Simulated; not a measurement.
Th2+, configuration [Xe] 4f14 5d10 5f1.5 6s1.5 6p6 6d1 (fractional occupations, a model configuration). Calculated with a radial shooting solver on a logarithmic mesh with Libxc functionals: Dirac Kohn-Sham, PBE, spin-unpolarised, spherical densities, point nucleus; open shells fill j = l - 1/2 first.

Spin-orbit splittings of the eigenvalues, e(l+1/2) - e(l-1/2), with zeta = 2 splitting/(2l+1) and mean radii in bohr:

shell  occ.  splitting (eV)  zeta (eV)  <r> j=l-1/2  <r> j=l+1/2
2p        6            3435       2290      0.04745      0.05741
3p        6           786.8      524.5       0.1430       0.1610
3d       10           161.4      64.54       0.1390       0.1443
4p        6           202.7      135.2       0.3303       0.3663
4d       10           37.48      14.99       0.3643       0.3753
4f       14           9.552      2.729       0.3677       0.3732
5p        6           46.31      30.87       0.7295       0.8091
5d       10           6.767      2.707       0.9174       0.9463
5f      1.5          0.5924     0.1692        1.645        1.693
6p        6           7.493      4.995        1.743        1.966
6d        1          0.5975     0.2390        2.816        2.918

The run behind this took 0.22 s on one thread of Arm Neoverse V2. The host was shared, so the time is rough.
